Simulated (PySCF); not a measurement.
C2H4ClFOSi, SMILES CC(=O)[Si@@H](F)Cl.

Geometry: B3LYP-D3(BJ)/def2-SVP. The structure was generated by enumeration; whether it is a known compound was not checked. Other conformers were not sampled.

Two levels are set side by side: PBE/def2-TZVP (PySCF) and HF/def2-TZVP (PySCF). Same geometry, gas phase. Differences are taken from unrounded values.

```tsv
quantity	HF	PBE	PBE minus HF
orbital gap (eV)	13.36	3.00	-10.36
highest occupied level (eV)	-11.10	-5.92	5.18
lowest empty level (eV)	2.26	-2.92	-5.18
dipole moment (D)	1.39	1.32	-0.08
mean polarisability (bohr³)	56.1	64.4	8.3
```

PBE's occupied levels lie high since its potential decays too fast outside the molecule; exact exchange lowers them and widens the gap. PBE's more diffuse valence density responds more strongly to a field. Differences between two approximate levels are no errors against the true value.

Rough cost on one machine, each run with all the roots and properties that it gave: HF against PBE about 1/2.
